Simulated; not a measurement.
The multiplicity was assumed; other spin states weren't computed. The geometry has D4d symmetry (within 0.05 Å) and had no frequency check at the DFT level, so a distortion to lower symmetry isn't ruled out.

Species: O16Si8, start 2 (charge 0, multiplicity 1).

The numbers are results of B3LYP-D3(BJ)/def2-SVP run with an electronic-structure code, not measurements. No frequencies were computed at this level.

Input:
```yaml
crystal:
  periodic: [false, false, false]
  atoms:
    - { symbol: Si, position_ang: [2.987849, -0.000377, -0.001239] }
    - { symbol: Si, position_ang: [2.112896, 2.112082, 0.000729] }
    - { symbol: Si, position_ang: [0.000773, 2.987775, 0.002302] }
    - { symbol: Si, position_ang: [-2.11145, 2.112281, 0.002611] }
    - { symbol: Si, position_ang: [-2.98713, 0.000168, -0.000299] }
    - { symbol: Si, position_ang: [-2.113846, -2.112915, -0.001936] }
    - { symbol: Si, position_ang: [-0.000939, -2.986747, -0.000908] }
    - { symbol: Si, position_ang: [2.111796, -2.11234, -0.001238] }
    - { symbol: O, position_ang: [3.484695, 1.443218, -0.65263] }
    - { symbol: O, position_ang: [2.074781, 0.858151, 1.057281] }
    - { symbol: O, position_ang: [1.444349, 3.483976, 0.654316] }
    - { symbol: O, position_ang: [0.859248, 2.075055, -1.056402] }
    - { symbol: O, position_ang: [-1.44291, 3.485145, -0.648701] }
    - { symbol: O, position_ang: [-0.857731, 2.073022, 1.059463] }
    - { symbol: O, position_ang: [-3.483922, 1.443165, 0.653228] }
    - { symbol: O, position_ang: [-2.072698, 0.859778, -1.056169] }
    - { symbol: O, position_ang: [-3.484922, -1.442339, -0.654247] }
    - { symbol: O, position_ang: [-2.075419, -0.860611, 1.057057] }
    - { symbol: O, position_ang: [-1.444085, -3.484979, 0.65022] }
    - { symbol: O, position_ang: [-0.860022, -2.073505, -1.058715] }
    - { symbol: O, position_ang: [1.442481, -3.484399, -0.652834] }
    - { symbol: O, position_ang: [0.858074, -2.072636, 1.056002] }
    - { symbol: O, position_ang: [3.484294, -1.444162, 0.650733] }
    - { symbol: O, position_ang: [2.073938, -0.858804, -1.058725] }
basis:
  gaussian: { orbitals: def2-svp }
hamiltonian:
  xc: b3lyp
  dispersion: d3bj
relax:
  max_steps: 150
```

Output:

```
Functional definition: B3LYP
3529 factors; integrals over basis functions are off by at most 3.0e-4 eV
mean field evaluation 1: about -95702.5190 eV, gradient 1.8e2 eV
mean field evaluation 2: about -95639.0412 eV, gradient 2.6e2 eV
mean field evaluation 4: about -95755.3757 eV, gradient 9.1e0 eV
mean field evaluation 8: about -95755.5012 eV, gradient 2.4e-2 eV
mean field -95755.50118652 eV, -3518.9497631948 hartree, gradient 6.2e-5 eV, S^2 0.000000; 0 other end points of the search recorded, 0 dependent functions left out
reference -95755.50158090 eV, -3518.9497776878 hartree; 120, 120 occupied and 248, 248 virtual orbitals, 3529 factors
relax step   1: F+E_penalty+E_count = -95757.97688013 eV  Δ(F+E_penalty+E_count) = +0.000e0 eV  max|allowed force component| = 1.606e0 eV/Å  Δτ_max = 0.0000 Å  (26 SCF iters, accepted)
these checks for a lower state are left out or cut short: starts, cluster_reference, orbital_swaps, neighbouring_geometries, increment
3529 factors; integrals over basis functions are off by at most 3.0e-4 eV
mean field evaluation 16: about -95756.0912 eV, gradient 6.9e0 eV
mean field -95756.14023086 eV, -3518.9732476412 hartree, gradient 5.6e-5 eV, S^2 0.000000; 0 other end points of the search recorded, 0 dependent functions left out
reference -95756.14062668 eV, -3518.9732621872 hartree; 120, 120 occupied and 248, 248 virtual orbitals, 3529 factors
relax step   2: F+E_penalty+E_count = -95758.57557870 eV  Δ(F+E_penalty+E_count) = -5.987e-1 eV  max|allowed force component| = 8.916e-1 eV/Å  Δτ_max = 0.0395 Å  (27 SCF iters, accepted)
these checks for a lower state are left out or cut short: starts, cluster_reference, orbital_swaps, neighbouring_geometries, increment
3529 factors; integrals over basis functions are off by at most 3.0e-4 eV
mean field -95756.50833152 eV, -3518.9867750909 hartree, gradient 1.5e-5 eV, S^2 0.000000; 0 other end points of the search recorded, 0 dependent functions left out
reference -95756.50872858 eV, -3518.9867896826 hartree; 120, 120 occupied and 248, 248 virtual orbitals, 3529 factors
relax step   3: F+E_penalty+E_count = -95758.88568319 eV  Δ(F+E_penalty+E_count) = -3.101e-1 eV  max|allowed force component| = 5.056e-2 eV/Å  Δτ_max = 0.0587 Å  (30 SCF iters, accepted)
these checks for a lower state are left out or cut short: starts, cluster_reference, orbital_swaps, neighbouring_geometries, increment
3529 factors; integrals over basis functions are off by at most 3.0e-4 eV
mean field evaluation 32: about -95756.5116 eV, gradient 3.6e-5 eV
mean field -95756.51155468 eV, -3518.9868935397 hartree, gradient 3.6e-5 eV, S^2 0.000000; 0 other end points of the search recorded, 0 dependent functions left out
reference -95756.51195229 eV, -3518.9869081515 hartree; 120, 120 occupied and 248, 248 virtual orbitals, 3529 factors
relax step   4: F+E_penalty+E_count = -95758.88589521 eV  Δ(F+E_penalty+E_count) = -2.120e-4 eV  max|allowed force component| = 3.847e-2 eV/Å  Δτ_max = 0.0036 Å  (27 SCF iters, accepted)
these checks for a lower state are left out or cut short: starts, cluster_reference, orbital_swaps, neighbouring_geometries, increment
3529 factors; integrals over basis functions are off by at most 3.0e-4 eV
mean field -95756.51042465 eV, -3518.9868520119 hartree, gradient 2.1e-5 eV, S^2 0.000000; 0 other end points of the search recorded, 0 dependent functions left out
reference -95756.51082203 eV, -3518.9868666153 hartree; 120, 120 occupied and 248, 248 virtual orbitals, 3529 factors
relax step   5: F+E_penalty+E_count = -95758.88611003 eV  Δ(F+E_penalty+E_count) = -2.148e-4 eV  max|allowed force component| = 1.197e-3 eV/Å  Δτ_max = 0.0015 Å  (24 SCF iters, accepted)
3529 factors; integrals over basis functions are off by at most 3.0e-4 eV
mean field -95756.51042465 eV, -3518.9868520119 hartree, gradient 2.1e-5 eV, S^2 0.000000; 1 other end points of the search recorded, 0 dependent functions left out
reference -95756.51082203 eV, -3518.9868666153 hartree; 120, 120 occupied and 248, 248 virtual orbitals, 3529 factors
Total energy: -95758.88650741 eV, -3519.0741714429 hartree
Atom 0 at     3.060463    -0.000493    -0.000425 Å, force    -0.000573    -0.000051     0.000293 eV/Å
Atom 1 at     2.164454     2.163657     0.001114 Å, force     0.000002    -0.000023    -0.000151 eV/Å
Atom 2 at     0.000613     3.060404     0.001949 Å, force     0.000045    -0.000635     0.000207 eV/Å
Atom 3 at    -2.163470     2.164255     0.001710 Å, force     0.000033     0.000147    -0.000476 eV/Å
Atom 4 at    -3.060328     0.000450     0.000335 Å, force    -0.000111    -0.000099    -0.000003 eV/Å
Atom 5 at    -2.164624    -2.163817    -0.001196 Å, force     0.000845     0.000753     0.000367 eV/Å
Atom 6 at    -0.000633    -3.060197    -0.001888 Å, force     0.000009    -0.000334    -0.000379 eV/Å
Atom 7 at     2.163547    -2.164256    -0.001632 Å, force    -0.000063     0.000192     0.000124 eV/Å
Atom 8 at     3.569830     1.478430    -0.684774 Å, force    -0.000829    -0.000344    -0.000973 eV/Å
Atom 9 at     2.132355     0.882057     1.082259 Å, force     0.000855     0.000333    -0.000023 eV/Å
Atom 10 at     1.479353     3.568915     0.687349 Å, force    -0.000366    -0.000829     0.000952 eV/Å
Atom 11 at     0.883415     2.132558    -1.080741 Å, force     0.000334     0.000875    -0.000007 eV/Å
Atom 12 at    -1.477991     3.570197    -0.682757 Å, force     0.000431    -0.000887    -0.000981 eV/Å
Atom 13 at    -0.882426     2.131409     1.083487 Å, force    -0.000395     0.000907     0.000106 eV/Å
Atom 14 at    -3.569178     1.478714     0.686529 Å, force     0.000984    -0.000576     0.001197 eV/Å
Atom 15 at    -2.131677     0.883985    -1.081040 Å, force    -0.000846     0.000448    -0.000100 eV/Å
Atom 16 at    -3.570000    -1.477501    -0.685948 Å, force     0.000752     0.000196    -0.000875 eV/Å
Atom 17 at    -2.132262    -0.883676     1.081730 Å, force    -0.000849    -0.000332    -0.000154 eV/Å
Atom 18 at    -1.479146    -3.569811     0.683169 Å, force     0.000009     0.000956     0.000946 eV/Å
Atom 19 at    -0.883794    -2.131181    -1.083271 Å, force    -0.000268    -0.000926     0.000007 eV/Å
Atom 20 at     1.477792    -3.569341    -0.687511 Å, force    -0.000478     0.001085    -0.001149 eV/Å
Atom 21 at     0.882685    -2.132443     1.080423 Å, force     0.000400    -0.000914     0.000242 eV/Å
Atom 22 at     3.569358    -1.479608     0.683896 Å, force    -0.000784     0.000502     0.000912 eV/Å
Atom 23 at     2.131766    -0.882706    -1.082869 Å, force     0.000863    -0.000444    -0.000082 eV/Å
Dipole moment:    -0.000035     0.000007     0.000000 e Å
```

Cost: roughly 10 core-minutes.
